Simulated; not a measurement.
All-electron atom: Ni in [Ne] 3s2 3p5.75 3d8 4s2 4p0.25 (fractional occupations, a model configuration).

All-electron calculation, scalar-relativistic Kohn-Sham, LDA (Slater exchange, Perdew-Wang correlation), spin-polarised, spherical densities, finite nucleus; open shells are filled with parallel spins first; Fermi nuclear charge, rms radius 3.7757 fm. Program: a radial shooting solver on a logarithmic mesh with Libxc functionals.

Energy parts (eV):
part                      energy
total                 -41291.949
kinetic                41847.185
electron-nucleus      -99123.967
Hartree                17634.816
exchange-correlation   -1649.983

Orbitals (lengths in bohr, moments of r in powers of bohr; <r^-3> diverges for s and p1/2):
orbital  occ.  eigenvalue (eV)       <r^4>     <r^2>      <r>  <r^-3>
1s up       1        -8198.332  0.00004005  0.003947  0.05417       -
1s down     1        -8198.163  0.00004005  0.003947  0.05417       -
2s up       1        -982.9419    0.008806   0.07114   0.2455       -
2s down     1        -981.5997    0.008777   0.07103   0.2453       -
2p up       3        -847.2429    0.006598   0.05707   0.2156   623.0
2p down     3        -846.1413    0.006570   0.05696   0.2154   623.9
3s up       1        -113.9100      0.6502    0.6318   0.7394       -
3s down     1        -111.2996      0.6597    0.6355   0.7414       -
3p up       3         -74.5940      0.8929    0.7107   0.7757   80.62
3p down  2.75         -72.0582      0.9157    0.7178   0.7791   79.85
3d up       5         -12.0863       4.470     1.252   0.9702   7.288
3d down     3          -9.8551       5.635     1.366    1.005   7.024
4s up       1          -6.7342       123.5     8.404    2.684       -
4s down     1          -6.2455       136.5     8.808    2.746       -
4p up    0.25          -1.8532       719.3     18.97    3.963   2.479
4p down     0          -1.5918       869.6     20.67    4.127   2.221

The highest occupied level is 4p up at -1.853 eV. Spin moment in Bohr magnetons: 2.5. The spin density at the nucleus is -0.049 e/bohr^3 (1s -0.217, 2s -1.228, 3s 0.853, 4s 0.543). Summed over all electrons, <r^2> = 38.18 bohr^2, which gives a Langevin (diamagnetic) susceptibility term of -30.2 x 10^-6 cm^3/mol.

Cost: the run behind this took 0.19 s of wall time on one thread (processor not recorded).
